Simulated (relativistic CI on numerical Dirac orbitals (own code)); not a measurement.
## Radial parameters of No XLVI

Method of calculation: Dirac-Coulomb-Breit CI, separate exchange-only KLI orbitals for each configuration, a model potential for QED, unscaled Slater integrals (own radial code, finite nucleus).

Slater integrals F^k, G^k are unscaled and averaged over j, outside the closed core [Ar] 3d10; ζ comes from projecting the Hamiltonian with its Breit term on Σ l·s of the shell.

- 4s2.4p6.4d10.4f11: F^2(4f,4f) = 384800, F^4(4f,4f) = 251480, F^6(4f,4f) = 184120, ζ(4f) = 52530 cm⁻¹; <r>(4f) = 0.2742, <r^2>(4f) = 0.08582 (bohr units).
- 4s2.4p6.4d9.4f12: ζ(4d) = 258970, F^2(4f,4f) = 384290, F^4(4f,4f) = 251120, F^6(4f,4f) = 183840, F^2(4d,4f) = 343790, F^4(4d,4f) = 223140, G^1(4d,4f) = 353850, G^3(4d,4f) = 243070, G^5(4d,4f) = 178280, ζ(4f) = 52216 cm⁻¹; <r>(4d) = 0.2919, <r^2>(4d) = 0.09769, <r>(4f) = 0.2745, <r^2>(4f) = 0.08602 (bohr units).
- 4s2.4p6.4d10.4f10.5s: F^2(4f,4f) = 387220, F^4(4f,4f) = 253150, F^6(4f,4f) = 185380, ζ(4f) = 53274, G^3(4f,5s) = 54004 cm⁻¹; <r>(4f) = 0.2727, <r^2>(4f) = 0.08489, <r>(5s) = 0.483, <r^2>(5s) = 0.2607 (bohr units).

Averages of the first 10 configurations, taken without configuration mixing, which lowers the lowest level and can move excited configurations by several eV; other configurations of the list can lie among them:

```tsv
Configuration	Parity	States	Average energy above the lowest level (eV)
4s2.4p6.4d10.4f11	odd	364	39.8
4s2.4p6.4d9.4f12	even	910	493.9
4s2.4p6.4d10.4f10.5s	even	2002	404.2
4s2.4p6.4d8.4f13	odd	630	951.6
4s2.4p6.4d10.4f9.5s2	odd	2002	784.5
4s2.4p6.4d10.4f10.5p	odd	6006	604.8
4s2.4p5.4d10.4f12	odd	546	1010.5
4s2.4p6.4d10.4f10.5d	even	10010	817.5
4s2.4p4.4d10.4f13	odd	210	1982.2
4s.4p6.4d10.4f12	even	182	1513.7
```

Cost: the calculation behind this took 3 s of wall time on one thread (processor not recorded).
